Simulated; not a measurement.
One start relaxed at several levels (unnamed code in def2-TZVP; the program runs unrestricted): [Ti(OH)4]+, multiplicity 2.

```xyz
9

Ti    -0.0246    -0.0790    -0.0586
O      1.3241    -0.3867    -1.0709
H      2.2978    -0.1569    -1.2250
O      0.5304     0.0714     1.6167
H      0.5792     0.8276     2.1889
O     -0.7255     1.3833    -0.4487
H     -1.2625     1.5172    -1.2706
O     -1.1644    -1.3236    -0.2013
H     -1.5546    -1.8535     0.4696
```
Charge +1, spin multiplicity 2.

Bonds are judged by distance (1.2 times the sum of covalent radii, 1.32 for bridging hydrogen, 1.5 where pieces are held stiffly; atoms across a flat four-ring of two O, N, S or halogen bridges, and doubly bridged s-block atoms, are not joined).

The multiplicity alone is fixed; the levels may sit in different spatial states.

```tsv
level	first stationary point	lowering from it (kcal/mol)	final structure	point group	O–Ti bonds (Å)	O–H bonds (Å)	lowest mode (cm⁻¹)	rough cost (core-s, shared machine)
PBE	minimum	0.0	same bonds, four-coordinate with largest angles of 119° and 116°	C2	1.748 to 1.902	0.974 to 0.984	134	600
r2SCAN	minimum	0.0	same bonds, four-coordinate with largest angles of 120° and 116°	C2	1.738 to 1.892	0.966 to 0.975	132	900
B3LYP (VWN5)	minimum	0.0	same bonds, four-coordinate with largest angles of 119° and 116°	C2	1.738 to 1.897	0.966 to 0.975	143	900
PBE0	minimum	0.0	same bonds, four-coordinate with largest angles of 119° and 116°	C2	___	___	___	1000
```

Question: Estimate the withheld PBE0 entries.

Answer: 
- PBE0, O–Ti bonds (Å): 1.726 to 1.886
- PBE0, O–H bonds (Å): 0.963 to 0.972
- PBE0, lowest mode (cm⁻¹): 138

No other multiplicity that converged ends lower.
PBE: At the end point <S²> = 0.76.
r2SCAN, B3LYP (VWN5): At the end point <S²> = 0.77.
PBE0: At the end point <S²> = 0.78.
